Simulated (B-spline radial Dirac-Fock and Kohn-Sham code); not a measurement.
## Magnetic form factor of the 6d shell of Pa⁺

System: protactinium as Pa⁺ in the configuration [Rn] 5f2 6d2 (an excited configuration).

These are calculated numbers from a radial atomic solver; the model is Dirac-Fock densities. ⟨j_K⟩ is the integral of the 6d radial density with the spherical Bessel function j_K(4πsr), s = sin θ/λ.

```
s (Å⁻¹)     ⟨j0⟩     ⟨j2⟩     ⟨j4⟩
      0   1.0000   0.0000   0.0000
   0.05   0.8073   0.0735   0.0026
    0.1   0.4246   0.1895   0.0268
   0.15   0.1317   0.2229   0.0711
    0.2  -0.0031   0.1796   0.1049
   0.25  -0.0364   0.1138   0.1130
    0.3  -0.0276   0.0583   0.1009
   0.35  -0.0092   0.0219   0.0793
    0.4   0.0058   0.0024   0.0564
   0.45   0.0143  -0.0053   0.0364
    0.5   0.0169  -0.0061   0.0209
    0.6   0.0125   0.0002   0.0033
    0.7   0.0049   0.0063  -0.0017
    0.8  -0.0003   0.0084  -0.0008
    0.9  -0.0022   0.0074   0.0018
      1  -0.0018   0.0051   0.0039
    1.1  -0.0006   0.0027   0.0049
    1.2   0.0008   0.0009   0.0049
    1.4   0.0023  -0.0006   0.0032
    1.6   0.0022  -0.0003   0.0012
```

Radial moments of the shell: ⟨r²⟩ = 11.66, ⟨r⁴⟩ = 236.4, ⟨r⁶⟩ = 7659 in powers of bohr.
